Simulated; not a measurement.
A structure relaxed at PBE0-D4/def2-SVP, charge 0, singlet:

Cartesian coordinates in Å:
```
Ti -0.732 1.061 0.606
C 0.544 -0.773 -0.100
C 1.153 -1.583 0.893
C 1.681 -2.283 1.730
C 1.107 0.395 -0.698
C 0.148 0.943 -1.569
C -1.011 0.123 -1.528
C -0.769 -0.937 -0.634
H 2.143 -2.897 2.481
H 2.089 0.803 -0.469
H 0.253 1.867 -2.135
H -1.944 0.313 -2.057
H -1.467 -1.721 -0.349
Cl -2.104 -0.015 1.946
Cl -1.886 2.811 -0.067
Cl 0.795 1.893 1.950
```

**Question.** Give its formula, name or SMILES.

**Answer.** Ti(C5H4CCH)Cl3 (C7H5Cl3Ti).

**Question.** Summarise the bond lengths by kind (pairs closer than 1.2 times the sum of covalent radii, bridged metal pairs left out).

**Answer.** 7 × C–C 1.21 to 1.43 Å; 5 × C–Ti 2.34 to 2.35 Å; 3 × Cl–Ti 2.20 Å; 5 × C–H 1.07 to 1.09 Å. The metal has 8 neighbours: C 2.34 Å, C 2.35 Å, C 2.35 Å, C 2.35 Å, C 2.35 Å, Cl 2.20 Å, Cl 2.20 Å, Cl 2.20 Å.

The PBE0-D4/def2-SVP relaxation behind this (16 atoms in its input) took 57 s of wall time on 4 threads of Arm Neoverse V2. The host was shared, so the time is rough. The program was a development build.
